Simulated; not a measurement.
All-electron atom: neutral cobalt in [Ar] 3d7 4s2 (the NIST ground configuration).

All-electron calculation, Dirac Kohn-Sham, exchange-only PBE, spin-unpolarised, spherical densities, point nucleus; open shells fill j = l - 1/2 first. Program: a radial shooting solver on a logarithmic mesh with Libxc functionals.

Energy parts (eV):
| part | energy |
|---|---|
| total | -37878.087 |
| kinetic | 38476.951 |
| electron-nucleus | -90879.818 |
| Hartree | 16106.468 |
| exchange | -1581.687 |

Orbitals (lengths in bohr, moments of r in powers of bohr; <r^-3> diverges for s and p1/2; r(90%) holds 90 % of the orbital's charge):
orbital  occ.  eigenvalue (eV)  <r^-3>  r(90%)  small-component weight
1s1/2       2        -7591.420       -   0.100                9.45e-03
2s1/2       2        -897.7867       -   0.396                1.75e-03
2p1/2       2        -778.7792       -   0.365                1.74e-03
2p3/2       4        -763.9501   535.2   0.370                1.71e-03
3s1/2       2        -101.2809       -    1.16                3.84e-04
3p1/2       2         -65.8183       -    1.25                3.42e-04
3p3/2       4         -63.9612   67.48    1.27                3.35e-04
3d3/2       4          -7.3708   5.937    1.90                2.13e-04
3d5/2       3          -7.1792   5.809    1.92                2.11e-04
4s1/2       2          -4.8081       -    4.60                3.10e-05
4p1/2       0          -0.9197       -    8.09                1.10e-05
4p3/2       0          -0.8824   1.356    8.22                1.07e-05

The highest occupied level is 4s1/2 at -4.808 eV. For comparison, the ionisation energy in NIST's Atomic Spectra Database is 7.881 eV (measured). In exact Kohn-Sham theory the highest level is minus the ionisation energy, but local and semilocal functionals leave it too shallow, through self-interaction and a potential that decays too fast; potentials with the right tail come closer. The density falls to 0.001 e/bohr^3 at r = 4.43 bohr. Summed over all electrons, <r^2> = 38.38 bohr^2, which gives a Langevin (diamagnetic) susceptibility term of -30.4 x 10^-6 cm^3/mol.

Run on one thread of a shared host, so times are rough (Arm Neoverse V2): 0.12 s of CPU time, 0.12 s wall, 14 iterations on 2725 mesh points.

Beside tabulated values, note that spin-unpolarised runs miss the spin-polarisation part of the exchange energy of open shells.
